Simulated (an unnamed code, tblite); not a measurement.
Cost and result up the ladder for NiBr2(CNMe)2 (C4H6Br2N2Ni) (15 atoms). The state is a triplet with charge 0. Geometry: PBE-D4/def2-SVP.

```xyz
15

Ni    0.066   -0.326    1.600
Br    2.154    0.084    2.565
Br   -1.943   -1.117    2.491
C     0.436   -1.512    0.212
N     0.687   -2.323   -0.607
C     0.995   -3.325   -1.549
H     0.776   -4.326   -1.125
H     2.069   -3.281   -1.821
H     0.388   -3.190   -2.468
C    -0.395    1.302    0.821
N    -0.696    2.365    0.407
C    -1.059    3.650   -0.042
H    -1.512    4.229    0.789
H    -1.799    3.576   -0.865
H    -0.167    4.196   -0.410
```

The unnamed code on 2 threads of AMD EPYC 7R13 on a shared host and a share (18 GiB) of an NVIDIA H100 80GB HBM3; xTB runs through tblite. Times are rough, summed over both states, and most runs start from the orbitals of an earlier one. ωB97X-V/def2-TZVP serves as the yardstick here, not as an exact answer. The other state is a quartet.

The xTB rows come from tblite. At PBE0-D4/def2-TZVP a singlet of charge 0 lies 0.33 eV below the triplet, each at its own geometry.

Raw xTB energies of ions are shifted by several eV, and xTB has no spin-polarisation term.

```csv
level,functions,vertical IE (eV),difference from ωB97X-V/def2-TZVP (eV)
revPBE-D4/def2-TZVP (with forces),363,7.62,-0.90
GFN1-xTB,63,12.89,4.38
PBE0-D4/def2-TZVP,363,8.17,-0.35
B97M-V/def2-TZVP,363,7.91,-0.61
r2SCAN-D4/def2-TZVP,363,7.90,-0.62
ωB97X-V/def2-TZVP,363,8.52,0.00
PBE-D4/def2-TZVP (with forces),363,7.64,-0.88
GFN2-xTB,57,12.76,4.24
```

(1) Estimate how long each takes.

Answers

(1) revPBE-D4/def2-TZVP (with forces) 14 s; r2SCAN-D4/def2-TZVP 15 s; PBE-D4/def2-TZVP (with forces) 16 s; B97M-V/def2-TZVP 19 s; ωB97X-V/def2-TZVP 27 s; PBE0-D4/def2-TZVP 34 s. On shared hardware such times vary by a factor of up to 3.
